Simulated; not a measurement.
`BC[SiH2]CC` + ethanol → `BCC(C)O` + `CC[SiH3]`  (formal exchange of groups at a C–Si bond)

Gas-phase electronic energies from the program, PBE0-D4/def2-TZVP geometries. CCSD(T)/CBS adds triple-zeta CCSD(T) − MP2 to the extrapolated MP2 energy (def2 sets, frozen cores). DFT in def2-TZVPP. B3LYP here is the variant with VWN-RPA as its local correlation; programs differ in this. Each species was taken in one conformer, which may not be the lowest.

```csv
level,ΔE (kJ/mol),difference from CCSD(T)/CBS
PBE-D4,51.7,5.6
r2SCAN-D4,50.1,4.0
B3LYP-D4,48.2,2.1
ωB97M-V,47.1,1.0
B2PLYP,45.5,-0.6
r2SCAN,49.5,3.4
HF/def2-TZVPP,35.9,-10.2
CCSD/def2-TZVPP,43.3,-2.8
HF/CBS(def2),36.4,-9.7
MP2/CBS(def2),48.9,2.8
CCSD(T)/CBS,46.1,0
```

Largest T1 diagnostic among the species: 0.010.

The D4 term adds +3.1 kJ/mol with B3LYP and +1.9 kJ/mol with PBE0; it sums over pairs of atoms, weighted by their polarisabilities, and B3LYP, whose exchange is more repulsive, gets the larger term. In def2-TZVPP, CCSD(T) changes the Hartree–Fock value by +8.9 kJ/mol (the triples alone add +1.4 kJ/mol) and MP2 changes it by +11.7 kJ/mol.

CCSD(T)/CBS has its own doubt, a few kJ/mol and more with outer-core shells, so smaller differences from it don't rank the levels.

Wall-clock times of runs on species here (9 to 16 atoms): PBE-D4/def2-TZVPP single point (4 runs), 2.1 to 4.3 s each; CCSD(T)/def2-TZVPP single point (4 runs), 30 s to 21 min each. They ran on 2 to 4 threads of AMD EPYC 7B13 or Arm Neoverse V1 (where recorded). Some hosts were shared, so the times are rough. The program was a development build.
